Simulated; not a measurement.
Family: H-ended Si nanodots with Al on the central site. Gas-phase values, no solvent. Each species was relaxed from one start; no search for lower structures was made at this level.

Method: PBE-D3(BJ)/def2-SVP. All candidates: neutral, multiplicity 2.

```
Quantity                                   Value
--------------------------------------  --------
vertical electron affinity (Delta-SCF)   3.17 eV
dipole moment                             2.06 D
highest occupied spin orbital           -5.36 eV
```

### Question
Say which member has these values.
A) AlSi34H36 nanodot (central Si replaced)
B) AlSi28H36 nanodot (central Si replaced)
C) AlSi16H36 nanodot (central Si replaced)
D) AlSi58H60 nanodot (central Si replaced)

### Answer
C, AlSi16H36 nanodot (central Si replaced). The others give AlSi28H36 nanodot (central Si replaced): 3.73 eV, 0.86 D, -5.67 eV; AlSi34H36 nanodot (central Si replaced): 3.73 eV, 0.88 D, -5.62 eV; AlSi58H60 nanodot (central Si replaced): 4.01 eV, 1.63 D, -5.47 eV
